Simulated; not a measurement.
`B[O][AlH][OH]` + `NC(=O)S` → `BNC(=O)S` + `[OH][AlH][OH]`  (ligand exchange at a B–O bond)

Isolated molecules relaxed with PBE0-D4/def2-TZVP; ΔE leaves out vibrations. CCSD(T)/CBS is the MP2 limit (def2-TZVPP, def2-QZVPP) plus CCSD(T) − MP2 in def2-TZVPP, frozen cores. This one scheme is used for every species. One conformer a species, not always the lowest.

```json
{"species": "`B[O][AlH][OH]`", "CCSD(T)/CBS(def2) energy (Eh)": "-419.70702"}
{"species": "`NC(=O)S`", "CCSD(T)/CBS(def2) energy (Eh)": "-567.51398"}
{"species": "`BNC(=O)S`", "CCSD(T)/CBS(def2) energy (Eh)": "-592.93396"}
{"species": "`[OH][AlH][OH]`", "CCSD(T)/CBS(def2) energy (Eh)": "-394.28161"}
```

**Question.** Work out ΔE.

**Answer.** ΔE = (-592.93396) + (-394.28161) − (-419.70702) − (-567.51398) = 0.00543 Eh = +3.4 kcal/mol.

**Question.** What do rigid-rotor, harmonic-oscillator terms from PBE0-D4/def2-TZVP frequencies (298.15 K, 1 bar) make of the CCSD(T)/CBS value? (An estimate is asked.)

**Answer.** The calculation gave: ΔZPE = +0.5 kcal/mol, ΔH = +3.4 kcal/mol, ΔS = -28 J/(mol·K), ΔG = +5.4 kcal/mol.

Largest T1 diagnostic among the species: 0.016.

In def2-TZVPP, CCSD(T) changes the Hartree–Fock value by −4.5 kcal/mol (the triples alone add −0.7 kcal/mol) and MP2 changes it by −4.8 kcal/mol. Leaving LDA and LC-ωPBE aside and taking each functional with its dispersion term where it has one, the values, not all of them listed here, spread over 2.9 kcal/mol, from revPBE-D4 to BHLYP-D4. At CCSD(T), def2-SVP lies +1.5 kcal/mol from the extrapolated value and def2-TZVPP −0.2 kcal/mol.

Wall-clock times of runs on species here (6 to 9 atoms): revPBE-D4/def2-TZVPP single point (4 runs), 0.35 to 2.6 s each; BHLYP-D4/def2-TZVPP single point (4 runs), 0.45 to 3.6 s each; PBE0-D4/def2-TZVP relaxation (4 runs), 2.6 to 27 s each; PBE0-D4/def2-TZVP vibrational analysis (4 runs), 11 s to 2.4 min each. They ran on 2 to 4 threads of various Arm Neoverse and Intel Xeon processors. The hosts were shared, so the times are rough. The program was a development build.
